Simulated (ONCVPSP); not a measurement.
**Pseudopotential generation for Th (Z = 90): ONCV, PBEsol, fully relativistic.**

* Element: thorium
* Generator: ONCVPSP 4.0.1
* Type: optimised norm-conserving Vanderbilt (ONCV)
* Functional: PBEsol
* Relativity: fully relativistic
* Frozen core: [Xe] 4f14 5d10
* Valence charge: 12
* Reference configuration: 6s2 6p6 6d2.5 7s1.5
* Partial waves: 6s+7s: rc 2.30 bohr, ncon 3, nbas 6, qcut 4.2 1/bohr, 3 projectors, debl 0.5 Ha; 6p: rc 3.00 bohr, ncon 4, nbas 7, qcut 4.1 1/bohr, 2 projectors, debl 1.6 Ha; 6d: rc 4.00 bohr, ncon 4, nbas 9, qcut 4.7 1/bohr, 2 projectors, debl 0.9 Ha; f scattering state at 0.24 Ha: rc 4.05 bohr, ncon 4, nbas 7, qcut 3.1 1/bohr, 1 projector
* Local potential: polynomial inside 2.10 bohr (lpopt 2, dvloc0 6 Ha)
* Core correction: none

Open shells are filled in proportion to 2j + 1.

In the f channel the program set the typed energies aside and used -0.108 Ha (j = l + 1/2; the other j can differ).

* Cutoffs needed: 7.1 Ha and 9.9 Ha (the cutoffs (Ha) at which the residual kinetic energy of the hardest occupied pseudo-wave falls to 1 and 0.1 mHa per electron)
* Ghost test: no bound ghost flagged; no localised positive-energy state flagged
* Largest excitation error: -8.6 meV (all-electron minus pseudo) for 6s2 6p6 6d3 7s0, out of 4 test configurations

The ONCVPSP run behind this took 9.5 s of wall time on one thread (processor not recorded).
